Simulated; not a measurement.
Species: neutral curium. Configuration: [Rn] 5f7 6d1 7s2 (the NIST ground configuration).

All-electron calculation, Dirac Kohn-Sham, exchange-only B88, spin-unpolarised, spherical densities, finite nucleus; open shells fill j = l - 1/2 first; Fermi nuclear charge, rms radius 5.8153 fm. Program: a radial shooting solver on a logarithmic mesh with Libxc functionals.

Energy parts (eV):
total: -852685.45
kinetic: 1068403.55
electron-nucleus: -2222937.45
Hartree: 315840.35
exchange: -13991.90

Orbitals (lengths in bohr, moments of r in powers of bohr; r(90%) holds 90 % of the orbital's charge):
orbital,occ.,eigenvalue (eV),r(90%),<r^2>,<1/r>,<r^4>
1s1/2,2,-128370.1,0.0238,0.0002319,132.4,1.560e-07
2s1/2,2,-24372.80,0.0840,0.003390,33.81,0.00002069
2p1/2,2,-23568.20,0.0724,0.002309,33.83,0.00001164
2p3/2,4,-18828.05,0.0868,0.003468,23.95,0.00002368
3s1/2,2,-6237.521,0.204,0.02196,12.25,0.0007343
3p1/2,2,-5863.587,0.196,0.01961,12.17,0.0006162
3p3/2,4,-4759.271,0.223,0.02568,9.547,0.001032
3d3/2,4,-4164.061,0.199,0.01916,9.451,0.0006459
3d5/2,6,-3945.525,0.206,0.02076,8.947,0.0007467
4s1/2,2,-1629.393,0.428,0.1009,5.256,0.01458
4p1/2,2,-1457.249,0.429,0.09998,5.150,0.01465
4p3/2,4,-1163.150,0.482,0.1265,4.251,0.02328
4d3/2,4,-888.7027,0.486,0.1245,4.075,0.02380
4d5/2,6,-835.4105,0.502,0.1327,3.898,0.02697
4f5/2,6,-474.0105,0.501,0.1232,3.647,0.02669
4f7/2,8,-459.6227,0.509,0.1271,3.580,0.02833
5s1/2,2,-369.7273,0.866,0.4218,2.364,0.2489
5p1/2,2,-300.4370,0.903,0.4532,2.254,0.2923
5p3/2,4,-227.1520,1.02,0.5738,1.914,0.4694
5d3/2,4,-125.2123,1.15,0.7087,1.695,0.7556
5d5/2,6,-114.2726,1.19,0.7594,1.626,0.8696
6s1/2,2,-54.1848,1.92,2.039,0.9936,5.995
6p1/2,2,-33.7147,2.17,2.555,0.8807,9.789
6p3/2,4,-21.9520,2.57,3.528,0.7317,19.08
5f5/2,6,-5.9208,1.98,1.871,1.097,8.290
5f7/2,1,-4.5465,2.07,2.030,1.063,10.32
7s1/2,2,-3.8205,5.82,17.57,0.3206,499.8
6d3/2,1,-1.5347,5.28,12.85,0.4160,386.4
6d5/2,0,-1.0184,6.02,16.46,0.3755,683.3

The highest occupied level is 6d3/2 at -1.535 eV. The electron density at the nucleus is 8.674e+06 e/bohr^3. The density falls to 0.001 e/bohr^3 at r = 5.25 bohr. Summed over all electrons, <r^2> = 100.3 bohr^2, which gives a Langevin (diamagnetic) susceptibility term of -79.5 x 10^-6 cm^3/mol.

Cost: the run behind this needed 0.28 s of wall time on one thread (processor not recorded).
